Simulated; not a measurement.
The gradient vanishes at this geometry of [GeHF4]−.

```xyz
6

Ge    -0.0336     0.1034     0.0000
F      2.0381    -0.1936     0.0000
F      0.6470     1.7563     0.0000
F     -1.5557     1.0405     0.0000
F     -1.5350    -1.3547     0.0000
H      0.4392    -1.3518     0.0000
```
Charge -1, spin multiplicity 1.

Task: Minimum or saddle, according to B3LYP (VWN5)/def2-TZVPD, restricted?

Result: Saddle of order 3, 636i, 279i, 188i cm⁻¹. Vibrational wavenumbers (cm⁻¹): 636i, 279i, 188i, 173, 284, 313, 338, 425, 536, 628, 766, 2031. The lowest imaginary mode moves mainly H6. Stepping along it and relaxing lowers the energy by 401.1 kJ/mol: the bonds are kept, in a shape that is square pyramidal, H at the apex, trans F/F, F/F (that point against this one: F–Ge 1.80 against 1.79/2.09 Å; sorted bond angles differing by up to 41°), and the point group is then C4v (first-order saddle, 89i cm⁻¹). Further pushes lead 13.32 kJ/mol lower still, to a minimum (same bonds, trigonal bipyramidal, trans F/F; C2v).
